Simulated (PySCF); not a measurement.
# Electric field gradients of `CO[BH][BiH2]`, CH₆BBiO

Mapped SMILES: `[CH3:1][O:2][BH:3][BiH2:4]` (H(Xn): hydrogen on atom n).

[PySCF 2.14 with density-fitted X2C routines: field gradients with picture change; PBE0/pcJ-1 (dyall-v2z on Bi), 2c X2C, spin–orbit coupling included (SNSO), no solvent, finite nuclei, PBE0-D3(BJ)/def2-SVP geometry]

Quadrupole moments (barn): 209Bi -0.516, 17O -0.02558, 11B 0.04059.

Q: Give Vzz, the asymmetry η and eQq/h.

A: 
```json
{"nucleus": "209Bi", "atoms": "Bi4", "Vzz (au)": "-6.712", "η": "0.57", "eQq/h (MHz)": "813.8"}
{"nucleus": "17O", "atoms": "O2", "Vzz (au)": "1.426", "η": "0.33", "eQq/h (MHz)": "-8.57"}
{"nucleus": "11B", "atoms": "B3", "Vzz (au)": "0.363", "η": "0.44", "eQq/h (MHz)": "3.47"}
```

Q: What do the heavy atoms' gradients become without picture change, and without relativity?

A: 
| atoms | with picture change | without | non-relativistic |
| --- | --- | --- | --- |
| Bi4 | -6.712 | -8.419 | -5.373 |

Vzz in au. Without picture change the untransformed operator acts on decoupled orbitals, whose amplitude near the nucleus is too large.

Of two timed runs behind this (PBE0/pcJ-1 Bi:dyall-v2z NMR shielding; inputs of 10 atoms), the shorter took 96 s of wall time and the longer 5.9 min, on one thread of Arm Neoverse V2. The hosts were shared, so the times are rough.
